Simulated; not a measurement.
The same path of FH$_{3}$HfO$_{3}$ (8 atoms, charge 0, multiplicity 1) was run twice with different band settings. Lost on the way: Hf1–F2, O3–H4. Made: F2–H4.

Level of theory: UKS PBE-D4/def2-SVP.

Relaxed end points:

```xyz
8
Properties=species:S:1:pos:R:3
Hf 0.313 -0.193 -0.034
F 1.952 -1.209 -0.225
O -0.749 -0.445 -1.631
H -1.352 -0.504 -2.380
O 0.776 1.672 0.187
O -0.632 -0.849 1.521
H 0.884 2.624 0.297
H -1.192 -1.096 2.266
```

```xyz
8
Properties=species:S:1:pos:R:3
Hf -0.857 0.794 0.162
F 0.235 -2.276 -0.600
O -0.351 0.010 -1.396
H 0.058 -1.420 -1.079
O 0.310 2.330 0.500
O -0.424 -0.638 1.395
H 1.141 2.651 0.112
H -0.112 -1.452 0.905
```

Common settings: climbing image yes; spring 5.0 eV/Å²; optimiser quadratic models (default); start path through a guess of the saddle point; force threshold 0.05 eV/Å; iteration limit 60; end points relaxed.

| run | movable images |
| --- | --- |
| 1 | 7 |
| 2 | 2 |

Question: What does each run give, and how far can it be trusted?

Answer: Run 1: converged after 20 iterations, highest image 3.237 eV above the first end. Neighbouring images differ by up to 1.5 eV, so the band resolves the path poorly. A vibrational analysis at the climbing image gives one clearly imaginary mode, 119i cm⁻¹: a first-order saddle point.
Run 2: converged after 31 iterations, highest image 3.118 eV above the first end. Neighbouring images differ by up to 1.9 eV, so the band resolves the path poorly. The order of the stationary point at the top wasn't checked. So few images can step over the top or miss a turn of the path.
The orbitals stay closed-shell, which can raise the energy where a bond breaks towards radicals; this wasn't checked here.

Wall times: PBE-D4/def2-SVP relaxation (2 runs, 8 atoms), 31 to 36 s each; PBE-D4/def2-SVP vibrational analysis, 86 s; PBE-D4/def2-SVP path search (2 runs, 8 atoms), 3.2 to 7.2 min each. They ran on 4 threads of Arm Neoverse N1. Launch command: `dft run input.yaml --threads 4 --pin off --max-ram 5120MiB --backend cpu --events-out ev --progress --plain --runs-dir out`. The times give a sense of scale, and aren't a controlled comparison. The hosts were shared, so the times are rough. The program was a development build.
